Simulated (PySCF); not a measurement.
# SiAsH4Se2ClO

SiAsH4Se2ClO is a small molecule, neutral, singlet. The structure, one conformer, was relaxed in the gas phase by PBE0-D3(BJ)/def2-SVP. No frequency run checks that it is a minimum.

SMILES: Cl[SiH2]O[As]([SeH])[SeH]

Coordinates in Å:
```
Se1    -0.313   -2.875   -0.141
As2     0.425   -1.197    1.395
Se3     2.251   -0.525    0.009
O4     -0.737    0.138    1.102
Si5    -1.064    1.122   -0.194
Cl6     0.156    2.789   -0.139
H7      0.056   -2.125   -1.354
H8      2.559    0.640    0.858
H9     -2.464    1.585   -0.052
H10    -0.826    0.421   -1.483
```

Shieldings: GIAO PBE0/pcSseg-1. Shifts are against computed references at the same level: H TMS (σ 31.27 ppm), Si TMS (σ 352.0 ppm). Core levels by delta-SCF with SCAN, pcX-2 on the ionised atom and pcseg-1 elsewhere, spin-free X2C (2p3/2 is the spin-free 2p value less a third of a first-order spin-orbit splitting); from the vacuum level, for chosen atoms.

Give the shieldings and core levels atom by atom.


```tsv
atoms	bonded to	σ (ppm)	δ (ppm)	core level (eV)
Se1	1 As + 1 H	1621.0	-	-
As2	1 O + 2 Se	833.8	-	-
Se3	1 As + 1 H	1567.2	-	-
O4	1 As + 1 Si	209.9	-	1s 537.75
Si5	1 Cl + 1 O + 2 H	371.8	-19.8	2p3/2 108.22
Cl6	1 Si	879.6	-	2p3/2 205.95
H7	1 Se	27.85	3.42	-
H8	1 Se	27.73	3.54	-
H9	1 Si	25.98	5.29	-
H10	1 Si	25.57	5.70	-
```

Values are those of this one static structure; atoms that internal rotation interchanges would show their mean in an NMR spectrum.

By CAM-B3LYP/def2-SVPD (TDDFT singlets, Tamm-Dancoff triplets, ionisation by delta-SCF), where does absorption start, and what does vertical ionisation take?

The lowest singlet lies at 4.34 eV (f 0.007), the strongest of the first 6 at 5.65 eV (f 0.042), the lowest triplet at 3.82 eV; vertical ionisation takes 9.18 eV.

Shieldings and excitations lack spin-orbit coupling, which matters at and next to atoms heavier than Zn.

The 3 runs behind this took 7.6 min in all, one thread each of Arm Neoverse V1 on a shared host, launched as `OMP_NUM_THREADS=1 python cluster_run.py task.json out`.
